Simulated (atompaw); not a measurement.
# Cr (Z = 24) PAW (atompaw): all-electron and pseudo phase curves

chromium (Cr), PAW, made with atompaw 4.2.0.5 (PBE, non-relativistic). Core [Ne], reference 3s2 3p6 3d5 4s0 4p1. Waves: 3s (bound): rc 0.95 bohr; 4s (bound, empty): rc 2.25 bohr; 3p (bound): rc 1.05 bohr; 4p (bound): rc 1.80 bohr; 3d (bound): rc 2.25 bohr; 3d channel at 0.6 Ry: rc 2.25 bohr. Local part: bessel scheme, radius 1.60 bohr. Core correction: smooth core density matched at 1.45 bohr. Augmentation charge: gaussian compensation charge, radius 1.80 bohr; PAW radius 2.25 bohr; waves and projectors: custom polynom vanderbiltortho.

The phase is arctan(r·u′/u) with u = r·R(r), unwrapped; energies in Ry, scanned from -7 to 5 Ry. A pole is an energy at which the radial function vanishes at the test radius. The pseudo phase is shifted by a multiple of π to meet the all-electron one at the reference energy, and phase errors are pseudo minus all-electron; the curves can meet again beyond the range given. Levels narrower than the energy grid can be missing from the lists of poles.

```csv
channel,radius (bohr),reference energy (Ry),"poles, all-electron","poles, pseudo",unbroken range about the reference energy with phases within 0.05 rad,phase error 1 Ry above the reference energy (rad)
s,2.25,-0.36,"-5.38, 3.64","-5.38, 3.59",the whole range,-0.002
p,2.25,-0.13,"-3.32, 4.71","-3.32, 4.67",the whole range,-0.001
d,2.25,-0.32,0.07,0.07,below 2.2,+0.000
```

Phases in the d channel:

| E (Ry) | all-electron | pseudo |
| --- | --- | --- |
| -7.00 | 1.404 | 1.406 |
| -6.76 | 1.401 | 1.403 |
| -6.52 | 1.398 | 1.400 |
| -6.28 | 1.395 | 1.397 |
| -6.04 | 1.392 | 1.394 |
| -5.80 | 1.388 | 1.390 |
| -5.56 | 1.384 | 1.386 |
| -5.32 | 1.380 | 1.382 |
| -5.08 | 1.376 | 1.378 |
| -4.84 | 1.371 | 1.373 |
| -4.60 | 1.366 | 1.368 |
| -4.36 | 1.360 | 1.362 |
| -4.12 | 1.354 | 1.356 |
| -3.88 | 1.347 | 1.349 |
| -3.64 | 1.340 | 1.342 |
| -3.40 | 1.332 | 1.334 |
| -3.16 | 1.322 | 1.325 |
| -2.92 | 1.312 | 1.314 |
| -2.68 | 1.300 | 1.302 |
| -2.44 | 1.286 | 1.288 |
| -2.20 | 1.269 | 1.271 |
| -1.96 | 1.248 | 1.250 |
| -1.72 | 1.221 | 1.223 |
| -1.48 | 1.184 | 1.186 |
| -1.24 | 1.130 | 1.132 |
| -1.00 | 1.038 | 1.040 |
| -0.76 | 0.842 | 0.843 |
| -0.52 | 0.199 | 0.200 |
| -0.28 | -1.051 | -1.051 |
| -0.04 | -1.484 | -1.484 |
| 0.20 | -1.643 | -1.643 |
| 0.44 | -1.734 | -1.734 |
| 0.68 | -1.801 | -1.801 |
| 0.92 | -1.861 | -1.861 |
| 1.16 | -1.924 | -1.923 |
| 1.40 | -1.996 | -1.994 |
| 1.64 | -2.087 | -2.080 |
| 1.88 | -2.211 | -2.195 |
| 2.12 | -2.390 | -2.355 |
| 2.36 | -2.663 | -2.587 |
| 2.60 | -3.055 | -2.915 |
| 2.84 | -3.497 | -3.310 |
| 3.08 | -3.855 | -3.672 |
| 3.32 | -4.095 | -3.940 |
| 3.56 | -4.252 | -4.123 |
| 3.80 | -4.359 | -4.248 |
| 4.04 | -4.435 | -4.338 |
| 4.28 | -4.492 | -4.404 |
| 4.52 | -4.537 | -4.455 |
| 4.76 | -4.574 | -4.495 |
| 5.00 | -4.604 | -4.527 |

Time and hardware: the atompaw run behind this took 0.98 s on one thread (processor not recorded).
